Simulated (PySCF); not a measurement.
**Two-component Hartree-Fock for Md⁸²⁺ (mendelevium, charge +82)**

Start: [Ar] 3d1; 3d5/2 filled at m_j = +5/2. Calculated with PySCF 2.14 in an uncontracted even-tempered set (14 s from 35 bohr⁻², ratio 2.8; 13 p from 45 bohr⁻², ratio 2.8; 8 d from 45 bohr⁻², ratio 2.8; 3 f from 140 bohr⁻², ratio 3): generalised Hartree-Fock with the X2C-1e Hamiltonian and a Gaussian nucleus; one run each with spin-orbit coupling (SO) screened by Boettger's factors, then bare. This is a chosen level, not necessarily the ground level.

```
spinor shell  electrons  ε, screened SO (eV)  ε, bare SO (eV)  weight of nominal j (bare SO)  rms radius, bare SO (bohr)
       1s1/2          2            -153934.4        -153928.2                          1.000                      0.0131
       2s1/2          2             -35891.0         -35889.4                          1.000                      0.0530
       2p1/2          2             -35001.7         -35138.9                          1.000                      0.0437
       2p3/2          4             -28772.4         -28744.3                          1.000                      0.0544
       3s1/2          2             -13968.2         -13967.7                          1.000                       0.132
       3p1/2          2             -13605.9         -13641.2                          1.000                       0.123
       3p3/2          4             -11947.1         -11939.3                          1.000                       0.142
       3d5/2          1             -11240.1         -11226.4                          1.000                       0.124
```

```
   quantity   screened SO       bare SO
E (hartree)  -27128.89413  -27136.10595
        M_J           5/2           5/2
       ⟨J²⟩         8.750         8.750
       ⟨L²⟩         6.253         6.265
       ⟨S²⟩         1.003         1.015
```

Each row is a mean over spinors that exchange with the open shell spreads, by up to 38.959 eV (3p3/2).

Breit and QED terms are absent; they matter most for the inner s and p1/2 levels.

Densities and radii are taken from the X2C orbitals without a picture-change correction, which distorts them close to the nucleus.
